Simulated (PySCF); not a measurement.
# Structure and vertical S1–T1 gap

Method used: TDA PBE0/def2-SVP excited states, vertical, gas phase (PySCF 2.14.0). Geometry: GFN2-xTB.

Each molecule in one low-energy conformer. The parent is O=c1cc1S(=O)(=O)C(F)(F)F.

Scalar relativity is left out, which matters for the atoms heavier than Zn.

(1) How does the vertical S1–T1 gap change along this series?
- O=c1cc1S(=O)(=O)C(F)(F)F (base)
- C=Cc1c(S(=O)(=O)C(F)(F)F)c1=O (H replaced by vinyl)
- O=c1c(Br)c1S(=O)(=O)C(F)(F)F (H replaced by Br)
- COc1c(S(=O)(=O)C(F)(F)F)c1=O (H replaced by OCH3)
- C#Cc1c(S(=O)(=O)C(F)(F)F)c1=O (H replaced by ethynyl)

## Answers

(1) 
| molecule | S1 (eV) | S1 from | f(S1) | T1 (eV) | T1 from | S1 − T1 (eV) | S0–T1 spin-orbit coupling (cm⁻¹) | S1–T1 spin-orbit coupling (cm⁻¹) |
| --- | --- | --- | --- | --- | --- | --- | --- | --- |
| O=c1cc1S(=O)(=O)C(F)(F)F | 3.98 | HOMO→LUMO | 0.001 | 3.51 | HOMO→LUMO | 0.47 | 9.36 | 0.64 |
| C=Cc1c(S(=O)(=O)C(F)(F)F)c1=O | 3.06 | HOMO→LUMO | 0.000 | 2.73 | HOMO→LUMO | 0.33 | 2.93 | 2.11 |
| O=c1c(Br)c1S(=O)(=O)C(F)(F)F | 3.74 | HOMO→LUMO | 0.000 | 3.30 | HOMO→LUMO | 0.44 | 163.82 | 4.75 |
| COc1c(S(=O)(=O)C(F)(F)F)c1=O | 4.28 | HOMO→LUMO | 0.001 | 3.79 | HOMO→LUMO | 0.49 | 16.83 | 0.48 |
| C#Cc1c(S(=O)(=O)C(F)(F)F)c1=O | 2.95 | HOMO→LUMO | 0.000 | 2.59 | HOMO→LUMO | 0.36 | 7.57 | 0.15 |

The vertical S1–T1 gap is lowest for C=Cc1c(S(=O)(=O)C(F)(F)F)c1=O and highest for COc1c(S(=O)(=O)C(F)(F)F)c1=O.

Timing: 5 timed runs behind this (inputs of 12 to 16 atoms) needed 46 to 73 s of wall time each (median 53 s), on one thread of various Arm Neoverse processors. The hosts were shared with other jobs.
